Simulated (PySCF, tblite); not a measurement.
Isomers of C4H9FSi, one GFN2-xTB conformer each. Single-point energies are computed at PBE0/pcSseg-1 (PySCF, gas phase, no added dispersion term), electronic only.

Question: Rank them by PBE0/pcSseg-1 energy, lowest first (kJ/mol).
A. `[F:1][SiH:2]1[CH2:3][CH2:4][CH2:5][CH2:6]1` with F1–Si2–C3–C4 -128°, Si2–C3–C4–C5 38°, C3–C4–C5–C6 -51°, C4–C5–C6–Si2 37°
B. `[CH3:1]/[CH:2]=[C:3](/[SiH3:4])[CH2:5][F:6]` with C2–C3–C5–F6 179°

Answer: A (0.0), B (291.5).

As drawn, the lower has an Si–F bond, which the higher lacks; the higher has a C=C bond outside aromatic rings, which the lower lacks. GFN2-xTB itself gives, in the same order: 0.0, 235.9. Both levels put the same isomer lowest.

Which frontier levels, dipoles and rotational constants go with these structures?

| SMILES | HOMO (eV, PBE0/pcSseg-1) | LUMO (eV) | dipole (D) | A, B, C (MHz) |
| --- | --- | --- | --- | --- |
| F[SiH]1CCCC1 | -8.16 | 0.81 | 1.89 | 4767, 2303, 1865 |
| C/C=C(/[SiH3])CF | -7.35 | -0.14 | 2.52 | 3538, 2028, 1330 |

What happens when harmonic zero-point energies from GFN2-xTB frequencies are added?

```csv
SMILES,ZPE (kJ/mol),electronic (kJ/mol),with ZPE (kJ/mol)
F[SiH]1CCCC1,320.5,0.0,0.0
C/C=C(/[SiH3])CF,295.2,291.5,266.2
```

The zero-point energies span 25.3 kJ/mol. The order is unchanged.

Wall-clock times with 15 atoms in the input: PBE0/pcSseg-1 NMR shielding in PySCF (2 runs), 15 to 30 s each. They ran on one thread of Arm Neoverse N1 or Arm Neoverse V2 (where recorded). Each time covers all that its run computed. Some hosts were shared with other jobs.
